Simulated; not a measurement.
Question: Species: the curium ion Cm50+. Configuration: [Kr] 4d10. All-electron calculation, scalar-relativistic Kohn-Sham, r2SCAN, spin-polarised, spherical densities, finite nucleus; meta-GGA in the generalised Kohn-Sham scheme; Fermi nuclear charge, rms radius 5.8153 fm. Program: a radial shooting solver on a logarithmic mesh with Libxc functionals. Some entries of the table are withheld. Estimate them.

| orbital | occ. | eigenvalue (hartree) | <1/r> (bohr^-1) |
|---|---|---|---|
| 1s | 2 | (1) | 132.6 |
| 2s | 2 | (2) | 31.31 |
| 2p | 6 | -826.7614 | 25.51 |
| 3s | 2 | -319.2772 | 11.59 |
| 3p | 6 | -273.8277 | 9.985 |
| 3d | 10 | -237.4284 | 9.194 |
| 4s | 2 | -140.0083 | (3) |
| 4p | 6 | (4) | (5) |
| 4d | 10 | -109.3705 | 4.436 |

Answer: 
(1) 1s eigenvalue (hartree): -4823.957
(2) 2s eigenvalue (hartree): -990.7004
(3) 4s <1/r> (bohr^-1): 5.404
(4) 4p eigenvalue (hartree): -123.8361
(5) 4p <1/r> (bohr^-1): 4.801

Cost: the calculation behind this took 0.17 s (wall time) on one thread (processor not recorded).
